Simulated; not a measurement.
Harmonic frequencies (cm⁻¹) at PBE0-D4/def2-TZVP from the program: 126, 136, 174, 420, 572, 595, 612, 646, 845, 845, 847, 871, 886, 1261, 1268, 1453, 1454, 1459, 1464, 2125, 2127, 3062, 3062, 3150, 3151, 3154, 3154.

(1) Which molecule is it?
A. `[OH][Ge]([OH])([SiH3])[Cl]`
B. `C[CH2][GeH3]`
C. `[CH3][Ge]([OH])([OH])[Cl]`
D. `[CH3][GeH2][CH3]`

Results:

(1) D.

Wall-clock times of runs on species here: PBE0-D4/def2-TZVP vibrational analysis (4 runs), 96 s to 4.2 min each. They ran on 2 to 4 threads of Arm Neoverse V1 or Arm Neoverse V2 (where recorded). Some shared hosts; development build.
